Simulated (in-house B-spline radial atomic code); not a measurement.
Ionisation energies along the 41-electron series, configuration [Kr] 4d5, as differences of self-consistent energies. Dirac energy differences include first-order Breit, QED and recoil terms. NIST's values go from ground level to ground level; the uncertainty of those that are theory runs from under 0.1 % in few-electron ions to several per cent in heavy many-electron ones. Computed with an all-electron radial atomic-structure program (B-spline basis): Dirac-Hartree-Fock, average of the configuration, finite nuclei.

```csv
ion,configuration after,ionisation energy (eV),IE/(q+1)² (eV),Breit and QED recoil part (eV),tabulated value (eV),tabulated kind,computed minus tabulated (eV)
Os35+,[Kr] 4d4,1536.9,1.1859,-0.74918,1528,tabulated theory,9
Ir36+,[Kr] 4d4,1612.8,1.1781,-0.80814,1603,tabulated theory,10
Pt37+,[Kr] 4d4,1690.5,1.1707,-0.86992,1680,tabulated theory,10
Au38+,[Kr] 4d4,?,?,?,?,tabulated theory,?
Hg39+,[Kr] 4d4,1851.0,1.1569,-1.0022,1839,tabulated theory,12
Tl40+,[Kr] 4d4,1934.0,1.1505,-1.0729,1920,tabulated theory,14
Pb41+,[Kr] 4d4,2018.7,1.1444,-1.1466,2004,tabulated theory,15
Bi42+,[Kr] 4d4,2105.2,1.1385,-1.2236,2090,tabulated theory,15
Po43+,[Kr] 4d4,?,?,?,?,tabulated theory,?
At44+,[Kr] 4d4,2283.4,1.1276,-1.3871,2266,tabulated theory,17
Rn45+,[Kr] 4d4,?,?,?,?,tabulated theory,?
Fr46+,[Kr] 4d4,2468.8,1.1176,-1.5641,2450,tabulated theory,19
Ra47+,[Kr] 4d4,2564.2,1.1129,-1.6578,2544,tabulated theory,20
Ac48+,[Kr] 4d4,2661.3,1.1084,-1.755,2639,tabulated theory,22
Th49+,[Kr] 4d4,2760.3,1.1041,-1.8559,2737,tabulated theory,23
Pa50+,[Kr] 4d4,2861.0,1.1,-1.9604,2837,tabulated theory,24
U51+,[Kr] 4d4,2963.5,1.096,-2.0688,2938,tabulated theory,25
Np52+,[Kr] 4d4,3067.8,1.0921,-2.1809,3041,tabulated theory,27
Pu53+,[Kr] 4d4,3173.9,1.0884,-2.297,3146,tabulated theory,28
Am54+,[Kr] 4d4,3281.8,1.0849,-2.417,3251,tabulated theory,31
```

Fill in the row of Au38+.

ionisation energy (eV): 1769.9; IE/(q+1)² (eV): 1.1636; Breit and QED recoil part (eV): -0.9346; tabulated value (eV): 1758; computed minus tabulated (eV): 12.

Fill in the row of Po43+.

ionisation energy (eV): 2193.4; IE/(q+1)² (eV): 1.133; Breit and QED recoil part (eV): -1.3037; tabulated value (eV): 2177; computed minus tabulated (eV): 16.

Fill in the row of Rn45+.

ionisation energy (eV): 2375.2; IE/(q+1)² (eV): 1.1225; Breit and QED recoil part (eV): -1.4739; tabulated value (eV): 2357; computed minus tabulated (eV): 18.

Where a p, d or f electron is removed, the computed value is a mean over both j, so part of the spin-orbit splitting enters the gap to the tabulated one, beside averaging over terms, missing correlation and the tabulated value's own uncertainty.

Cost: 40 timed runs behind this needed 0.33 to 1.1 s of wall time each (median 0.7 s), on one thread (processor not recorded).
